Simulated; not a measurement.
Reactions of C$_{3}$H$_{6}$OSe, SMILES `CC(O)=C[SeH]`.

Isolated molecules relaxed with PBE0-D4/def2-TZVP; ΔE leaves out vibrations. CBS: MP2 limit from def2 TZ/QZ plus the TZ coupled-cluster correction, frozen cores. This one scheme is used for every species. Double bonds are as drawn, so ΔE can hold a change between cis and trans. Functionals use def2-TZVPP. Elements past krypton have def2 core potentials. For Br, Se, Te outer-core shells are correlated without core-valence functions, which leaves a few kJ/mol of doubt a bond. Scalar relativity is left out up to krypton. Each species was taken in one conformer, which may not be the lowest.

```json
{"reaction": "`C/C(O)=C\\[SeH]` + `[SiH3]Br` → `[SeH][SiH2]Br` + `C=C(C)O`", "CCSD/CBS(def2) (eV)": "-1.21", "ωB97X-V (eV)": "-1.14"}
{"reaction": "`C/C(O)=C\\[SeH]` + `C#CCCCl` → `C#CC[SeH]` + `C/C(O)=C/CCl`", "CCSD/CBS(def2) (eV)": "0.02", "ωB97X-V (eV)": "0.04"}
{"reaction": "`C/C(O)=C\\[SeH]` + `BBCl` → `ClBB[SeH]` + `C=C(C)O`", "CCSD/CBS(def2) (eV)": "-1.52", "ωB97X-V (eV)": "-1.45"}
{"reaction": "`C/C(O)=C\\[SeH]` + `CC[TeH]` → `CC([SeH])[TeH]` + `C=C(C)O`", "CCSD/CBS(def2) (eV)": "-0.09", "ωB97X-V (eV)": "-0.04"}
{"reaction": "`C/C(O)=C\\[SeH]` + `C[SiH3]` → `[SiH3]C[SeH]` + `C=C(C)O`", "CCSD/CBS(def2) (eV)": "-0.03", "ωB97X-V (eV)": "0.02"}
{"reaction": "`C/C(O)=C\\[SeH]` + CH₃OH → `OC[SeH]` + `C=C(C)O`", "CCSD/CBS(def2) (eV)": "-0.15", "ωB97X-V (eV)": "-0.14"}
{"reaction": "`C/C(O)=C\\[SeH]` + `OC=S` → `OC(=S)[SeH]` + `C=C(C)O`", "CCSD/CBS(def2) (eV)": "-0.43", "ωB97X-V (eV)": "-0.45"}
{"reaction": "`C/C(O)=C\\[SeH]` + H₂ → `C=C(C)O` + H₂Se", "CCSD/CBS(def2) (eV)": "-0.78", "ωB97X-V (eV)": "-0.74"}
```

(1) Give the CCSD(T)/CBS values in the same order. (Estimate.)

Largest T1 diagnostic: 0.018, for `OC=S`.

Results:

(1) The program gave: -1.19, 0.02, -1.53, -0.10, -0.01, -0.14, -0.44, -0.71 eV.

Wall times of runs on species here (2 to 13 atoms): PBE0-D4/def2-TZVPP single point (19 runs), 0.05 to 15 s each on 2 to 4 threads, plus one NVIDIA H100 GPU for one of the runs; PBE0-D4/def2-TZVP vibrational analysis (16 runs), 0.15 s to 4.3 min each on 2 to 4 threads. They ran on various AMD EPYC, Arm Neoverse and Intel Xeon processors (where recorded). Some hosts and some GPUs were shared, so the times are rough. The program was a development build.
